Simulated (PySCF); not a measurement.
Distorted geometries of Ac(CH3)3

Ac(CH3)3 (singlet). PySCF 2.14.0, RKS PBE, Ac Stuttgart RSC 1997 with ECP60, C def2-SVP, H def2-SVP; non-relativistic Hamiltonian with scalar-relativistic core potentials where named; density fitting; no spin-orbit coupling. Relaxed geometry:

```xyz
13

Ac    0.0000    0.0000   -1.2057
C     2.2257    0.0062    0.0394
H     3.1010    0.3070   -0.5847
H     2.1990    0.7063    0.9067
H     2.4560   -1.0047    0.4510
C    -1.1182    1.9244    0.0394
H    -1.8163    2.5320   -0.5847
H    -1.7111    1.5512    0.9067
H    -0.3579    2.6293    0.4510
C    -1.1075   -1.9306    0.0394
H    -1.2847   -2.8390   -0.5847
H    -0.4878   -2.2575    0.9067
H    -2.0981   -1.6246    0.4510
```

Question: Order these distorted geometries by energy above the relaxed one, lowest first.
A.
```xyz
13

Ac   -0.0276   -0.0799   -1.1989
C     2.1775   -0.0139   -0.0079
H     3.0955    0.3436   -0.6255
H     2.1715    0.6780    0.9451
H     2.5107   -1.0429    0.4985
C    -1.0821    1.9230    0.0567
H    -1.8116    2.5956   -0.5827
H    -1.7110    1.5917    0.9204
H    -0.3105    2.6271    0.4520
C    -1.1110   -1.9179    0.0130
H    -1.3069   -2.8428   -0.5500
H    -0.4517   -2.2402    0.9069
H    -2.1428   -1.6213    0.4038
```
B.
```xyz
13

Ac   -0.0134   -0.2679   -1.0101
C     2.2986    0.0833    0.2347
H     3.0368    0.7245   -0.9844
H     2.0075    0.7222    1.0147
H     2.6028   -1.0327    0.5270
C    -1.2043    2.0145    0.0363
H    -2.1506    2.5524   -0.4503
H    -1.7127    1.4933    0.6172
H    -0.1719    2.4492    0.4247
C    -0.9043   -2.0940   -0.0304
H    -1.1458   -2.8929   -0.3980
H    -0.5885   -2.2573    0.6925
H    -2.0540   -1.4946    0.5578
```
C.
```xyz
13

Ac   -0.0332   -0.0806   -1.1016
C     2.2163    0.0724    0.1136
H     3.2408    0.0853   -0.6968
H     2.2240    0.5727    0.8639
H     2.5745   -1.0619    0.5186
C    -0.9413    2.0063    0.0912
H    -1.9844    2.4624   -0.6466
H    -1.7492    1.7321    0.8510
H    -0.3932    2.7053    0.4295
C    -1.1920   -1.9283    0.1176
H    -1.4504   -2.8678   -0.4669
H    -0.4098   -2.1571    0.8017
H    -2.1020   -1.5407    0.3562
```

Answer: A (0.33 eV), C (3.67 eV), B (8.74 eV).

Question: Which forces (eV/Å) act in the one that lies 0.33 eV up?

Answer: 
```
Ac   0.02  0.87 -0.47
C    1.81 -0.41  1.86
H   -0.93 -0.41  0.63
H   -0.10 -0.68 -1.35
H   -0.49  1.44 -1.01
C   -1.06  0.79 -0.87
H    1.00 -0.93  0.74
H    0.14  0.02 -0.01
H   -0.03 -0.08  0.03
C   -0.39 -0.40  1.54
H    0.03 -0.47 -0.36
H   -0.77  0.37 -0.73
H    0.77 -0.10 -0.01
```
Forces carry noise of the integration grid, about 0.01 to 0.03 eV/Å.

No frequency check is given that shows the relaxed geometry to be a minimum, and it was reached by following one of several unstable modes of a saddle point.

Timing: 4 timed runs behind this (inputs of 13 atoms) took 11 s to 2.6 min of wall time each, on 4 threads of Arm Neoverse V1. The hosts were shared, so the times are rough.
